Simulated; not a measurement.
Species: the bohrium ion Bh2+. Configuration: [Rn] 5f14 6d4 7s1.

All-electron calculation, Dirac Kohn-Sham, LDA (Slater exchange, Perdew-Wang correlation), spin-unpolarised, spherical densities, finite nucleus; open shells are shared between the two j in proportion to 2j + 1; Fermi nuclear charge, rms radius 5.97 fm (estimated from 0.836 A^(1/3) + 0.57 fm). Program: a radial shooting solver on a logarithmic mesh with Libxc functionals.

Energy parts (hartree):
| part | energy |
|---|---|
| total | -41771.6125 |
| kinetic | 56807.1134 |
| electron-nucleus | -113028.6864 |
| Hartree | 15069.8667 |
| exchange-correlation | -619.9062 |

Orbitals (lengths in bohr, moments of r in powers of bohr; r(max) is where P^2 peaks; r(90%) holds 90 % of the orbital's charge):
orbital  occ.  eigenvalue (hartree)  r(90%)   <1/r>    r(max)  small-component weight
1s1/2       2             -6216.010  0.0202   166.0  0.005951                1.83e-01
2s1/2       2             -1235.874  0.0707   43.75   0.03782                4.46e-02
2p1/2       2             -1201.680  0.0600   44.09   0.02539                4.51e-02
2p3/2       4             -893.6683  0.0767   27.21   0.03653                3.52e-02
3s1/2       2             -327.0482   0.172   15.52    0.1081                1.56e-02
3p1/2       2             -310.5424   0.164   15.51   0.09878                1.57e-02
3p3/2       4             -236.8659   0.195   11.02    0.1205                1.27e-02
3d3/2       4             -210.8411   0.173   10.92   0.09140                1.26e-02
3d5/2       6             -197.5300   0.181   10.19   0.09685                1.20e-02
4s1/2       2             -91.17367   0.357   6.635    0.2394                6.00e-03
4p1/2       2             -83.23638   0.355   6.549    0.2338                5.92e-03
4p3/2       4             -62.63302   0.413   5.010    0.2741                4.78e-03
4d3/2       4             -50.16889   0.411   4.844    0.2602                4.56e-03
4d5/2       6             -46.68410   0.426   4.582    0.2709                4.31e-03
4f5/2       6             -30.26508   0.412   4.362    0.2228                3.97e-03
4f7/2       8             -29.26022   0.419   4.264    0.2274                3.86e-03
5s1/2       2             -22.87791   0.700   3.053    0.4802                2.21e-03
5p1/2       2             -19.42826   0.721   2.948    0.4863                2.10e-03
5p3/2       4             -13.73143   0.840   2.348    0.5641                1.64e-03
5d3/2       4              -8.69012   0.918   2.137    0.5882                1.41e-03
5d5/2       6              -7.86544   0.957   2.028    0.6113                1.31e-03
6s1/2       2              -4.25559    1.49   1.308    0.9779                5.90e-04
6p1/2       2              -3.11330    1.64   1.191     1.039                4.99e-04
5f5/2       6              -2.08919    1.26   1.597    0.6808                8.58e-04
6p3/2       4              -2.08420    2.00  0.9348     1.244                3.37e-04
5f7/2       8              -1.93845    1.30   1.553    0.6951                8.20e-04
6d3/2     1.6              -0.85058    2.86  0.6722     1.569                1.73e-04
7s1/2       1              -0.84958    3.67  0.4947     2.309                9.87e-05
6d5/2     2.4              -0.77662    3.04  0.6286     1.663                1.52e-04

The highest occupied level is 6d5/2 at -21.133 eV. The electron density at the nucleus is 2.234e+07 e/bohr^3. The density falls to 0.001 e/bohr^3 at r = 4.04 bohr. Summed over all electrons, <r^2> = 61.53 bohr^2, which gives a Langevin (diamagnetic) susceptibility term of -48.7 x 10^-6 cm^3/mol.

Cost: the run behind this took 0.2 s of wall time on one thread (processor not recorded).
